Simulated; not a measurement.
The numbers below are computed, except where a source is named.
All-electron atom: Rf VI in [Rn] 5f12 7f1 (not the ground configuration). Level of theory: scalar-relativistic Kohn-Sham, r2SCAN, spin-polarised, spherical densities, finite nucleus; open shells are filled with parallel spins first (spin-orbit coupling, left out, can overturn this in heavy ions); meta-GGA in the generalised Kohn-Sham scheme; Fermi nuclear charge, rms radius 5.95 fm (estimated from 0.836 A^(1/3) + 0.57 fm) (a radial shooting solver on a logarithmic mesh with Libxc functionals).

Normalised radial functions P(r) = r R(r), r in bohr:

r	6p up	6p down	5f up
0.0013	0.0062	0.0062	0.0000
0.001538	0.0081	0.0080	0.0000
0.00182	0.0104	0.0104	0.0000
0.002153	0.0135	0.0134	0.0000
0.002526	0.0172	0.0170	0.0000
0.002988	0.0220	0.0219	0.0000
0.003535	0.0282	0.0280	0.0000
0.004148	0.0356	0.0354	0.0000
0.004907	0.0452	0.0449	0.0000
0.005805	0.0570	0.0566	0.0000
0.006867	0.0714	0.0708	0.0001
0.008058	0.0875	0.0868	0.0002
0.009533	0.1070	0.1062	0.0003
0.01128	0.1288	0.1279	0.0005
0.01334	0.1520	0.1509	0.0009
0.01565	0.1737	0.1724	0.0016
0.01852	0.1936	0.1922	0.0029
0.02191	0.2066	0.2051	0.0051
0.02591	0.2076	0.2061	0.0090
0.03041	0.1923	0.1908	0.0150
0.03597	0.1537	0.1525	0.0253
0.04255	0.0891	0.0884	0.0417
0.04993	0.0048	0.0047	0.0658
0.05907	-0.0988	-0.0981	0.1033
0.06988	-0.1995	-0.1980	0.1570
0.08266	-0.2695	-0.2675	0.2296
0.097	-0.2796	-0.2775	0.3162
0.1147	-0.2090	-0.2074	0.4205
0.1357	-0.0557	-0.0552	0.5255
0.1606	0.1450	0.1440	0.6092
0.1884	0.3160	0.3137	0.6424
0.2229	0.3928	0.3899	0.5976
0.2637	0.3048	0.3026	0.4477
0.3094	0.0713	0.0707	0.2033
0.366	-0.2486	-0.2468	-0.1367
0.433	-0.5048	-0.5010	-0.5111
0.5122	-0.5602	-0.5556	-0.8492
0.6011	-0.3718	-0.3686	-1.0748
0.711	0.0265	0.0262	-1.1718
0.8411	0.4894	0.4854	-1.1273
0.995	0.8597	0.8545	-0.9768
1.168	1.0311	1.0276	-0.7800
1.381	1.0014	1.0017	-0.5619
1.634	0.8106	0.8144	-0.3663
1.933	0.5523	0.5569	-0.2132
2.268	0.3242	0.3277	-0.1124
2.683	0.1527	0.1547	-0.0491
3.174	0.0574	0.0583	-0.0177
3.725	0.0179	0.0182	-0.0055
4.406	0.0040	0.0040	-0.0012
5.212	0.0006	0.0006	-0.0002
6.165	0.0001	0.0001	0.0000
7.235	0.0000	0.0000	0.0000
8.559	0.0000	0.0000	0.0000
10.12	0.0000	0.0000	0.0000
11.98	0.0000	0.0000	0.0000
14.05	0.0000	0.0000	0.0000
16.63	0.0000	0.0000	0.0000

6p up: eigenvalue -100.13 eV, 4 radial nodes at r = 0.0503, 0.142, 0.322, 0.704 bohr, <r> = 1.35 bohr, 90 % of the charge inside 1.91 bohr. 6p down: eigenvalue -99.280 eV, 4 radial nodes at r = 0.0503, 0.142, 0.322, 0.704 bohr, <r> = 1.35 bohr, 90 % of the charge inside 1.92 bohr. 5f up: eigenvalue -90.966 eV, 1 radial node at r = 0.343 bohr, <r> = 0.882 bohr, 90 % of the charge inside 1.35 bohr.

Cost: the calculation behind this needed 0.49 s of wall time on one thread (processor not recorded).
